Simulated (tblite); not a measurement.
Task: What does the GFN2-xTB structure of InChI=1S/C4H11O3PSi2/c1-7-3(6)4(10-8)9-2-5/h2,4H,8-10H2,1H3/t4-/m1/s1 look like in three dimensions?

Result: 
```xyz
21
C4H11O3PSi2 angstrom
C      2.7073    0.1870   -0.9612
O      1.3212   -0.0918   -1.0936
C      0.4785    0.6711   -0.3950
O      0.8506    1.5690    0.3342
C     -0.9424    0.3175   -0.5625
Si    -1.1985   -1.5082   -0.0113
P      0.3713   -2.6252   -1.1492
Si    -1.8505    1.6523    0.4442
C     -0.9413    1.5770    2.1305
O     -0.7141    0.5355    2.6960
H      2.9757    0.2875    0.0923
H      3.2293   -0.6515   -1.4152
H      2.9515    1.1168   -1.4790
H     -1.1858    0.3307   -1.6256
H     -2.5234   -1.8929   -0.5172
H     -1.1589   -1.6693    1.4384
H     -0.1416   -3.8788   -0.8455
H      1.2763   -2.6889   -0.1031
H     -1.6825    2.9800   -0.1418
H     -3.2572    1.2767    0.5882
H     -0.5744    2.5224    2.5758
```

Orientation and origin are arbitrary. Atoms count from 1 in this order. O2 (ester single-bonded oxygen) is bent (angle 117.1°). The 4 C–O bonds span 1.207 Å (C9=O10, drawn double) to 1.420 Å (C1–O2, drawn single), a spread of 0.213 Å. Of the pairs four or more bonds apart, O4···C9 is among the closest relative to their van der Waals radii: 2.54 Å, 79 % of the sum of Bondi's values. Si6 (SiH2 silicon) is distorted tetrahedral (angles from 103.6° to 115.5°).

Bonds between heavy atoms (Å): C1–O2 1.420, O2–C3 1.334, C3=O4 1.215, C3–C5 1.474, C5–Si6 1.924, Si6–P7 2.238, C5–Si8 1.903, Si8–C9 1.917, C9=O10 1.207.

Structure optimised with GFN2-xTB, isolated species.

Point group: C1 (no symmetry element, even within 0.4 Å). Its GFN2-xTB frequencies are all real (lowest 25 cm⁻¹). One conformer, not necessarily the lowest (C1–O2–C3–O4 0°, O2–C3–C5–Si6 59°, C3–C5–Si6–P7 -51°, C5–Si6–P7–H -169° and 99°, C3–C5–Si8–C9 -51°).

All values are computed, not measured.

Wall time of the runs with 21 atoms in the input: GFN2-xTB harmonic vibrations run, 4.6 s; GFN2-xTB geometry optimisation, 6.6 s. They ran on one thread of Intel Xeon at 2.5 GHz. This isn't a like-for-like benchmark. The hosts were shared with other jobs, which can slow a run.
